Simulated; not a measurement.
Reactions of `C[B]([GaH2])[TeH]`.

Calculated with an electronic-structure code (gas phase, PBE0-D4/def2-TZVP geometries, no zero-point term in ΔE). CCSD(T)/CBS is the MP2 limit (def2-TZVPP, def2-QZVPP) plus CCSD(T) − MP2 in def2-TZVPP, frozen cores. This one scheme is used for every species. Functionals use def2-TZVPP. def2 core potentials past Kr. For Br, Ga, Sn, Te outer-core shells are correlated without core-valence functions, which leaves a few kJ/mol of doubt a bond. Scalar relativity is left out up to krypton. One conformer a species, not always the lowest. Close contacts that the SMILES don't draw, and that count in the energies: Ga···O 2.21 Å in `OB[NH][GaH2]`; O···Ga 2.33 Å in `C[B]([GaH2])CO`.

```
                                                               reaction  CCSD/CBS(def2) (kcal/mol)  PBE-D4 (kcal/mol)
                        `C[B]([GaH2])[TeH]` + H₂ → H₂Te + `C[BH][GaH2]`                       14.9               17.6
`C[B]([GaH2])[TeH]` + `O[SiH](O)S` → `O[Si](O)(S)[TeH]` + `C[BH][GaH2]`                        5.6                5.3
`C[B]([GaH2])[TeH]` + `C[SiH](O)F` → `C[Si](O)(F)[TeH]` + `C[BH][GaH2]`                        5.4                5.1
               `C[B]([GaH2])[TeH]` + `NBO` → `OB[NH][GaH2]` + `CB[TeH]`                      -11.5               -7.6
                        `C[B]([GaH2])[TeH]` + H₂ → `CB[TeH]` + `[GaH3]`                       -6.4               -3.9
                   `C[B]([GaH2])[TeH]` + HBr → `[GaH2][Br]` + `CB[TeH]`                      -36.0              -33.5
                  `C[B]([GaH2])[TeH]` + CH₃OH → `C[B]([GaH2])CO` + H₂Te                       14.7               14.7
  `C[B]([GaH2])[TeH]` + `[CH3][SnH3]` → `[CH3][SnH2][GaH2]` + `CB[TeH]`                      -15.2              -14.0
           `C[B]([GaH2])[TeH]` + `C=C=O` → `O=C=C[TeH]` + `C[BH][GaH2]`                       25.9               26.4
                  `C[B]([GaH2])[TeH]` + NH₃ → `[NH2][GaH2]` + `CB[TeH]`                      -15.3              -12.9
```

Task: Give the CCSD(T)/CBS values in the same order. (An estimate is asked.)

Result: the program gave: 17.3, 6.4, 6.4, -11.4, -4.8, -35.0, 15.5, -14.6, 26.7, -14.8 kcal/mol.

Largest T1 diagnostic: 0.016, for `C=C=O`.

Wall times of runs on species here (2 to 13 atoms): PBE-D4/def2-TZVPP single point (22 runs), 0.1 to 4.6 s each on 2 to 4 threads, plus one NVIDIA H100 GPU for one of the runs; PBE0-D4/def2-TZVP vibrational analysis (21 runs), 0.15 s to 4.2 min each on 2 to 4 threads, plus one NVIDIA H100 GPU for one of the runs. They ran on various AMD EPYC, Arm Neoverse and Intel Xeon processors (where recorded). Some hosts and some GPUs were shared with other jobs. The program was a development build.
